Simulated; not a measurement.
Relaxation of Al(Me)2F (multiplicity 3). Method: PBE/def2-TZVP, unrestricted.

Input:
```yaml
crystal:
  periodic: [false, false, false]
  atoms:
    - { symbol: Al, position_ang: [-0.417, 0.283, -0.3283] }
    - { symbol: C, position_ang: [1.3921, 0.0402, -1.0986] }
    - { symbol: H, position_ang: [1.8245, -0.947, -0.9339] }
    - { symbol: H, position_ang: [2.1338, 0.7635, -0.6553] }
    - { symbol: H, position_ang: [1.4176, 0.2286, -2.2154] }
    - { symbol: C, position_ang: [-1.0996, -0.2899, 1.3919] }
    - { symbol: H, position_ang: [-1.7077, -1.1919, 1.3038] }
    - { symbol: H, position_ang: [-1.7456, 0.4959, 1.7999] }
    - { symbol: H, position_ang: [-0.327, -0.4807, 2.074] }
    - { symbol: F, position_ang: [-1.471, 1.0983, -1.3381] }
basis:
  gaussian: { orbitals: def2-TZVP }
hamiltonian:
  xc: pbe
magnetization:
  spin_polarized: true
  initial_magnetization: 2
relax:
  f_tol: 0.004
  max_steps: 150
  escape_saddle: false
```

Output:

```
[...]
integrals: 0.07 GiB planned
1039 factors; their error is unknown
mean field: 0.70 GiB planned
mean field -11477.83041221 eV, -421.8024876960 hartree, gradient 1.5e-5 eV, S^2 2.004421; 0 other end points of the search recorded, 0 dependent functions left out
the calculation of the forces begins
reference -11477.83045705 eV, -421.8024893436 hartree; 21, 19 occupied and 145, 147 virtual orbitals, 1039 factors
relax step  16: F+E_penalty+E_count = -11477.83041221 eV  Δ(F+E_penalty+E_count) = -6.049e-4 eV  max|allowed force component| = 1.603e-1 eV/Å  Δτ_max = 0.0982 Å  (33 SCF iters, accepted)
these checks for a lower state are left out or cut short: starts, cluster_reference, orbital_swaps, neighbouring_geometries, increment
integrals: 0.07 GiB planned
1039 factors; their error is unknown
mean field: 0.70 GiB planned
mean field -11477.83177425 eV, -421.8025377499 hartree, gradient 7.6e-6 eV, S^2 2.004424; 0 other end points of the search recorded, 0 dependent functions left out
the calculation of the forces begins
reference -11477.83181906 eV, -421.8025393966 hartree; 21, 19 occupied and 145, 147 virtual orbitals, 1039 factors
relax step  17: F+E_penalty+E_count = -11477.83177425 eV  Δ(F+E_penalty+E_count) = -1.362e-3 eV  max|allowed force component| = 3.345e-2 eV/Å  Δτ_max = 0.0088 Å  (36 SCF iters, accepted)
these checks for a lower state are left out or cut short: starts, cluster_reference, orbital_swaps, neighbouring_geometries, increment
integrals: 0.07 GiB planned
1039 factors; their error is unknown
mean field: 0.70 GiB planned
mean field evaluation 192: about -11477.8322 eV, gradient 1.5e-4 eV
mean field -11477.83222904 eV, -421.8025544632 hartree, gradient 8.0e-6 eV, S^2 2.004432; 0 other end points of the search recorded, 0 dependent functions left out
the calculation of the forces begins
reference -11477.83227393 eV, -421.8025561127 hartree; 21, 19 occupied and 145, 147 virtual orbitals, 1039 factors
relax step  18: F+E_penalty+E_count = -11477.83222904 eV  Δ(F+E_penalty+E_count) = -4.548e-4 eV  max|allowed force component| = 1.966e-2 eV/Å  Δτ_max = 0.0321 Å  (34 SCF iters, accepted)
these checks for a lower state are left out or cut short: starts, cluster_reference, orbital_swaps, neighbouring_geometries, increment
integrals: 0.07 GiB planned
1039 factors; their error is unknown
mean field: 0.70 GiB planned
mean field -11477.83258960 eV, -421.8025677134 hartree, gradient 1.2e-5 eV, S^2 2.004439; 0 other end points of the search recorded, 0 dependent functions left out
the calculation of the forces begins
reference -11477.83263464 eV, -421.8025693685 hartree; 21, 19 occupied and 145, 147 virtual orbitals, 1039 factors
relax step  19: F+E_penalty+E_count = -11477.83258960 eV  Δ(F+E_penalty+E_count) = -3.606e-4 eV  max|allowed force component| = 2.885e-2 eV/Å  Δτ_max = 0.0574 Å  (33 SCF iters, accepted)
these checks for a lower state are left out or cut short: starts, cluster_reference, orbital_swaps, neighbouring_geometries, increment
integrals: 0.07 GiB planned
1039 factors; their error is unknown
mean field: 0.70 GiB planned
mean field -11477.83273921 eV, -421.8025732116 hartree, gradient 6.4e-6 eV, S^2 2.004431; 0 other end points of the search recorded, 0 dependent functions left out
the calculation of the forces begins
reference -11477.83278429 eV, -421.8025748683 hartree; 21, 19 occupied and 145, 147 virtual orbitals, 1039 factors
relax step  20: F+E_penalty+E_count = -11477.83273921 eV  Δ(F+E_penalty+E_count) = -1.496e-4 eV  max|allowed force component| = 2.948e-2 eV/Å  Δτ_max = 0.0307 Å  (34 SCF iters, accepted)
these checks for a lower state are left out or cut short: starts, cluster_reference, orbital_swaps, neighbouring_geometries, increment
integrals: 0.07 GiB planned
1039 factors; their error is unknown
mean field: 0.70 GiB planned
mean field -11477.83284844 eV, -421.8025772257 hartree, gradient 5.9e-6 eV, S^2 2.004432; 0 other end points of the search recorded, 0 dependent functions left out
the calculation of the forces begins
reference -11477.83289357 eV, -421.8025788840 hartree; 21, 19 occupied and 145, 147 virtual orbitals, 1039 factors
relax step  21: F+E_penalty+E_count = -11477.83284844 eV  Δ(F+E_penalty+E_count) = -1.092e-4 eV  max|allowed force component| = 2.020e-2 eV/Å  Δτ_max = 0.0232 Å  (34 SCF iters, accepted)
these checks for a lower state are left out or cut short: starts, cluster_reference, orbital_swaps, neighbouring_geometries, increment
integrals: 0.07 GiB planned
1039 factors; their error is unknown
mean field: 0.70 GiB planned
mean field -11477.83291740 eV, -421.8025797599 hartree, gradient 6.5e-6 eV, S^2 2.004422; 0 other end points of the search recorded, 0 dependent functions left out
the calculation of the forces begins
reference -11477.83296253 eV, -421.8025814184 hartree; 21, 19 occupied and 145, 147 virtual orbitals, 1039 factors
relax step  22: F+E_penalty+E_count = -11477.83291740 eV  Δ(F+E_penalty+E_count) = -6.896e-5 eV  max|allowed force component| = 1.535e-2 eV/Å  Δτ_max = 0.0228 Å  (34 SCF iters, accepted)
these checks for a lower state are left out or cut short: starts, cluster_reference, orbital_swaps, neighbouring_geometries, increment
integrals: 0.07 GiB planned
1039 factors; their error is unknown
mean field: 0.70 GiB planned
mean field evaluation 224: about -11477.8632 eV, gradient 4.9e-1 eV
mean field -11477.83295184 eV, -421.8025810255 hartree, gradient 6.7e-6 eV, S^2 2.004425; 0 other end points of the search recorded, 0 dependent functions left out
the calculation of the forces begins
reference -11477.83299699 eV, -421.8025826846 hartree; 21, 19 occupied and 145, 147 virtual orbitals, 1039 factors
relax step  23: F+E_penalty+E_count = -11477.83295184 eV  Δ(F+E_penalty+E_count) = -3.444e-5 eV  max|allowed force component| = 4.074e-3 eV/Å  Δτ_max = 0.0142 Å  (35 SCF iters, accepted)
these checks for a lower state are left out or cut short: starts, cluster_reference, orbital_swaps, neighbouring_geometries, increment
integrals: 0.07 GiB planned
1039 factors; their error is unknown
mean field: 0.70 GiB planned
mean field -11477.83296271 eV, -421.8025814249 hartree, gradient 5.5e-6 eV, S^2 2.004429; 0 other end points of the search recorded, 0 dependent functions left out
the calculation of the forces begins
reference -11477.83300787 eV, -421.8025830845 hartree; 21, 19 occupied and 145, 147 virtual orbitals, 1039 factors
relax step  24: F+E_penalty+E_count = -11477.83296271 eV  Δ(F+E_penalty+E_count) = -1.087e-5 eV  max|allowed force component| = 3.532e-3 eV/Å  Δτ_max = 0.0106 Å  (35 SCF iters, accepted)
these checks for a lower state are left out or cut short: starts, cluster_reference, orbital_swaps, neighbouring_geometries, increment
integrals: 0.07 GiB planned
1039 factors; their error is unknown
mean field: 0.70 GiB planned
mean field -11477.83296462 eV, -421.8025814953 hartree, gradient 1.7e-5 eV, S^2 2.004428; 0 other end points of the search recorded, 0 dependent functions left out
the calculation of the forces begins
reference -11477.83300979 eV, -421.8025831550 hartree; 21, 19 occupied and 145, 147 virtual orbitals, 1039 factors
relax step  25: F+E_penalty+E_count = -11477.83296462 eV  Δ(F+E_penalty+E_count) = -1.916e-6 eV  max|allowed force component| = 2.005e-3 eV/Å  Δτ_max = 0.0043 Å  (25 SCF iters, accepted)
integrals: 0.07 GiB planned
1039 factors; their error is unknown
mean field: 0.70 GiB planned
mean field evaluation 256: about -11477.8329 eV, gradient 5.6e-2 eV
mean field -11477.83296462 eV, -421.8025814953 hartree, gradient 2.2e-5 eV, S^2 2.004428; 1 other end points of the search recorded, 0 dependent functions left out
the calculation of the forces begins
reference -11477.83300979 eV, -421.8025831550 hartree; 21, 19 occupied and 145, 147 virtual orbitals, 1039 factors
Total energy: -11477.83300979 eV, -421.8025831550 hartree
Atom 0 at    -0.509298     1.131642    -0.380631 Å, force    -0.001285    -0.000381     0.000042 eV/Å
Atom 1 at     1.195528    -0.058218    -0.883560 Å, force     0.001236    -0.000109     0.001099 eV/Å
Atom 2 at     0.898300    -1.101596    -1.016956 Å, force     0.000042     0.000162     0.000235 eV/Å
Atom 3 at     1.967132     0.096516    -0.125379 Å, force    -0.001193    -0.000428    -0.000868 eV/Å
Atom 4 at     1.400772     0.459714    -1.832043 Å, force    -0.000135     0.000241    -0.000403 eV/Å
Atom 5 at    -0.751289    -0.212620     1.266745 Å, force    -0.000204    -0.000345    -0.002005 eV/Å
Atom 6 at    -0.839780    -1.239192     0.901886 Å, force    -0.000001     0.001285     0.001122 eV/Å
Atom 7 at    -1.708344     0.214092     1.601326 Å, force     0.000391    -0.000374    -0.000148 eV/Å
Atom 8 at     0.068559    -0.054153     1.971541 Å, force     0.000049    -0.000222     0.000060 eV/Å
Atom 9 at    -1.721481     0.763815    -1.502929 Å, force     0.001101     0.000170     0.000867 eV/Å
Dipole moment:     0.409513    -0.261940     0.352313 e Å
```

Vibrations at the relaxed geometry, end of the output:

```
Atom 2 at     0.898300    -1.101596    -1.016956 Å, force     0.000044     0.000245     0.000231 eV/Å
Atom 3 at     1.967132     0.096516    -0.125379 Å, force    -0.001160    -0.000419    -0.000893 eV/Å
Atom 4 at     1.400772     0.459714    -1.832043 Å, force    -0.000138     0.000235    -0.000400 eV/Å
Atom 5 at    -0.751289    -0.212620     1.266745 Å, force    -0.000180    -0.000302    -0.002014 eV/Å
Atom 6 at    -0.839780    -1.239192     0.901887 Å, force    -0.000032     0.001212     0.001170 eV/Å
Atom 7 at    -1.708344     0.214092     1.601325 Å, force     0.000392    -0.000374    -0.000147 eV/Å
Atom 8 at     0.068559    -0.054153     1.971541 Å, force     0.000025    -0.000217     0.000046 eV/Å
Atom 9 at    -1.721481     0.763815    -1.502929 Å, force     0.001308     0.000257     0.001037 eV/Å
Dipole moment:     0.409513    -0.261943     0.352315 e Å
Vibrations: 59.87 110.42 111.41 156.70 216.06 263.77 407.10 556.01 586.34 604.75 605.66 746.76 903.51 1050.96 1344.92 1348.53 1372.47 1383.27 2977.84 2978.65 3107.30 3109.55 3148.47 3150.91 cm⁻¹, zero-point energy 1.878436 eV
```

Outcome: the intended bonds are there, in a shape that is pyramidal, angles summing to 300°; minimum. At this level the state lies 74.5 kcal/mol above the end found at multiplicity 1. <S²> = 2.00. Bonds are judged by distance (1.2 times the sum of covalent radii, 1.32 for bridging hydrogen, 1.5 where pieces are held stiffly; atoms across a flat four-ring of two O, N, S or halogen bridges, and doubly bridged s-block atoms, are not joined).
